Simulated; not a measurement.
All-electron atom: the protactinium ion Pa3+ in [Hg] 5f2 6p4 6f2 (not the ground configuration). Method: non-relativistic Kohn-Sham, RPBE, spin-polarised, spherical densities, point nucleus; open shells are filled with parallel spins first (spin-orbit coupling, left out, can overturn this in heavy ions); relativity is left out, which matters for an element this heavy; computed with a radial shooting solver on a logarithmic mesh with Libxc functionals.

Local quantities along the radius. ELF = 1/(1 + alpha^2) is the electron localisation function; alpha = (tau - tau_W)/tau_unif compares the Pauli kinetic energy density with that of the uniform gas (summed over spins); -r V(r) is the screened charge that the Kohn-Sham potential of spin up presents (atomic units).

| r (bohr) | ELF | alpha | -r V(r) |
|---|---|---|---|
| 0.001696 | 0.999 | 0.03037 | 90.06 |
| 0.002336 | 0.999 | 0.03554 | 89.69 |
| 0.003217 | 0.998 | 0.04417 | 89.19 |
| 0.004431 | 0.996 | 0.05958 | 88.50 |
| 0.006102 | 0.992 | 0.08988 | 87.56 |
| 0.008336 | 0.977 | 0.1543 | 86.35 |
| 0.01148 | 0.909 | 0.3171 | 84.71 |
| 0.01581 | 0.655 | 0.7265 | 82.57 |
| 0.02177 | 0.357 | 1.341 | 79.81 |
| 0.02998 | 0.414 | 1.189 | 76.38 |
| 0.04129 | 0.667 | 0.7060 | 72.16 |
| 0.05686 | 0.661 | 0.7166 | 66.98 |
| 0.0783 | 0.405 | 1.212 | 60.85 |
| 0.1078 | 0.520 | 0.9605 | 53.96 |
| 0.1485 | 0.666 | 0.7080 | 46.41 |
| 0.2045 | 0.340 | 1.392 | 38.38 |
| 0.2816 | 0.586 | 0.8408 | 30.55 |
| 0.3878 | 0.689 | 0.6721 | 23.38 |
| 0.5341 | 0.267 | 1.658 | 17.36 |
| 0.7355 | 0.648 | 0.7368 | 12.80 |
| 1.013 | 0.553 | 0.8990 | 9.197 |
| 1.384 | 0.325 | 1.440 | 6.884 |
| 1.906 | 0.598 | 0.8195 | 5.529 |
| 2.624 | 0.130 | 2.583 | 4.490 |
| 3.614 | 0.051 | 4.310 | 4.097 |
| 4.977 | 0.048 | 4.439 | 3.815 |
| 6.854 | 0.009 | 10.75 | 3.538 |
| 9.438 | 0.000 | 67.73 | 3.312 |

On this mesh the ELF has minima near r = 0.026, 0.092, 0.20, 0.53, 1.4 bohr, which separate the shells, and maxima near 0.048 (0.71), 0.15 (0.67), 0.33 (0.72), 0.86 (0.70), 1.9 (0.60).

Time and hardware: the run behind this took 0.41 s of wall time on one thread (processor not recorded).
